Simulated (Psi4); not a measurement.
C$_{2}$H$_{6}$Al$_{2}$F$_{4}$, triplet, geometry from GFN2-xTB of the parent state (such geometries of metal compounds can be far from the true shape) (a higher spin typed on purpose: for a closed-shell molecule this is an excited state).

Input for Psi4:
```
memory 2 GB

molecule mol {
0 3
  Al    1.255376   -0.045206    0.018415
  Al   -1.255429    0.045216    0.014302
  C    -0.083846    1.758546   -0.190752
  H     0.882344    2.036880    0.278913
  H    -0.801847    2.463166    0.254567
  H    -0.000856    2.031689   -1.249845
  F     1.958037    0.049307    1.503132
  F     2.192985    0.176484   -1.314017
  C     0.084464   -1.758670   -0.189330
  H    -0.883249   -2.036698    0.277372
  H     0.801012   -2.462998    0.258782
  H     0.004918   -2.032505   -1.248509
  F    -1.962915   -0.048327    1.496788
  F    -2.188700   -0.177345   -1.321026
}

set basis 6-31g*
set reference uks

energy('tpss')
print_variables()
```

### Question
Predict the nuclear repulsion energy from TPSS/6-31G* (Psi4 1.11).

### Answer
568.3775 Eh

### Question
Estimate the number of basis functions that TPSS/6-31G* returns for this input.

### Answer
140

### Question
Give the total energy at the level TPSS/6-31G*.

### Answer
-964.1685 Eh

These values belong to the state on which the SCF converged, which isn't shown to be the lowest.
